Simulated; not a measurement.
Reactions of CH8SeSi2, SMILES `C[SiH2][Se][SiH3]`.

Computed with an electronic-structure code on PBE0-D4/def2-TZVP structures; ΔE is electronic, products minus reactants. CCSD(T)/CBS is the MP2 limit (def2-TZVPP, def2-QZVPP) plus CCSD(T) − MP2 in def2-TZVPP, frozen cores. This one scheme is used for every species. Functionals use def2-TZVPP. def2 core potentials past Kr. For Br, Ga, Ge, Se, Te outer-core shells are correlated without core-valence functions, which leaves a few kJ/mol of doubt a bond. Scalar relativity is left out up to krypton. One conformer a species, not always the lowest. Close contacts that the SMILES don't draw, and that count in the energies: Te···Ga 2.88 Å in `N[SiH]([GaH2])[TeH]`; Te···Ga 2.93 Å in `C[SiH2][Se][SiH]([GaH2])[TeH]`.

```csv
reaction,ωB97M-V (kcal/mol),B2PLYP (kcal/mol),MP2/CBS(def2) (kcal/mol)
`C[SiH2][Se][SiH3]` + ethane → `CC[Se][SiH2]C` + SiH₄,26.4,25.9,27.0
`C[SiH2][Se][SiH3]` → `[SiH3][SeH]` + `C[SiH]`,71.8,70.8,79.7
`C[SiH2][Se][SiH3]` + `C=[C](Cl)[GeH3]` → `C=C(Cl)[SiH2]C` + `[SiH3][Se][GeH3]`,-2.6,-2.8,-1.1
`C[SiH2][Se][SiH3]` + `C=C[Si](F)(F)[SiH3]` → `C=C[Se][SiH2]C` + `F[Si](F)([SiH3])[SiH3]`,31.5,29.7,32.5
`C[SiH2][Se][SiH3]` + HBr → `C[SiH2]Br` + `[SiH3][SeH]`,-7.1,-7.8,-6.2
`C[SiH2][Se][SiH3]` + `N[SiH]([GaH2])[TeH]` → `C[SiH2][Se][SiH]([GaH2])[TeH]` + `N[SiH3]`,-0.9,-0.5,-3.4
`C[SiH2][Se][SiH3]` → `C[Se][SiH3]` + `[SiH2]`,83.9,82.5,91.3
`C[SiH2][Se][SiH3]` + `BCl` → `[SiH3][Se]BCl` + `C[SiH3]`,-0.7,-2.0,-0.7
`C[SiH2][Se][SiH3]` + `C=C([SiH3])BN` → `NB[Se][SiH3]` + `C=C([SiH3])[SiH2]C`,6.0,5.6,5.7
`C[SiH2][Se][SiH3]` + `C[SeH]` → `C[SiH2][Se][Se]C` + SiH₄,10.5,9.8,10.7
```

Question: Give the CCSD(T)/CBS values in the same order. (Best estimate.)

Answer: The calculation gave: 26.3, 73.7, -1.6, 30.7, -6.5, -2.2, 85.2, -0.9, 5.6, 10.5 kcal/mol.

Largest T1 diagnostic: 0.014, for `[SiH2]`.

Wall times of runs on species here (2 to 15 atoms): PBE0-D4/def2-TZVPP single point (27 runs), 0.25 to 8.5 s each on 2 to 4 threads, plus one NVIDIA H100 GPU for 5 of the runs; PBE0-D4/def2-TZVP vibrational analysis (22 runs), 0.9 s to 4.4 min each on 2 to 4 threads, plus one NVIDIA H100 GPU for 2 of the runs. They ran on various AMD EPYC, Arm Neoverse and Intel Xeon processors (where recorded). Some hosts and some GPUs were shared with other jobs. The program was a development build.
